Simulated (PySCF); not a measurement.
C3H7NOSi, SMILES O1[C@H](C)[SiH2]N=C1. Atoms are numbered in the order given.

```xyz
13

C      1.9839    -0.8538    -0.0375
C      0.7314    -0.3018     0.6261
O      0.6669     1.1410     0.3852
C     -0.4632     1.5218    -0.2585
N     -1.4077     0.7423    -0.6009
Si    -0.9662    -0.8862    -0.0870
H      2.0980    -1.9240     0.1985
H      1.9322    -0.7531    -1.1333
H      2.8844    -0.3251     0.3131
H      0.7957    -0.4215     1.7198
H     -0.4514     2.6070    -0.4434
H     -1.8993    -1.4531     0.9249
H     -0.8263    -1.8447    -1.2185
```
Charge 0, spin multiplicity 1.

Geometry: B3LYP-D3(BJ)/def2-SVP. The structure was generated by enumeration; whether it is a known compound was not checked. Other conformers were not sampled.

Computed with PBE0/def2-TZVP run with PySCF.

Atomic charges (e):

| atom | Mulliken | Löwdin | meta-Löwdin | IAO |
|---|---|---|---|---|
| C1 | -0.38 | -0.32 | -0.34 | -0.42 |
| C2 | -0.06 | -0.39 | -0.12 | -0.20 |
| O3 | -0.22 | 0.23 | -0.35 | -0.35 |
| C4 | 0.12 | -0.36 | 0.23 | 0.23 |
| N5 | -0.36 | -0.05 | -0.55 | -0.62 |
| Si6 | 0.33 | 0.29 | 0.70 | 0.87 |
| H7 | 0.13 | 0.13 | 0.12 | 0.15 |
| H8 | 0.13 | 0.13 | 0.12 | 0.15 |
| H9 | 0.13 | 0.13 | 0.12 | 0.15 |
| H10 | 0.11 | 0.14 | 0.12 | 0.15 |
| H11 | 0.13 | 0.13 | 0.13 | 0.16 |
| H12 | -0.03 | -0.03 | -0.10 | -0.13 |
| H13 | -0.03 | -0.03 | -0.10 | -0.13 |

Q: Give the Mayer and Wiberg (Löwdin basis) orders of the bonds. (An estimate is asked for; the answer gives what the named calculation found.)

A: 
| bond | Mayer | Wiberg |
|---|---|---|
| C1–C2 | 1.01 | 1.31 |
| C2–O3 | 0.89 | 1.28 |
| O3–C4 | 1.17 | 1.70 |
| C4–N5 | 1.88 | 2.30 |
| C2–Si6 | 0.96 | 1.00 |
| N5–Si6 | 1.11 | 1.27 |
| C1–H7 | 0.96 | 0.89 |
| C1–H8 | 0.96 | 0.90 |
| C1–H9 | 0.96 | 0.90 |
| C2–H10 | 0.94 | 0.84 |
| C4–H11 | 0.94 | 0.87 |
| Si6–H12 | 0.94 | 0.93 |
| Si6–H13 | 0.94 | 0.93 |
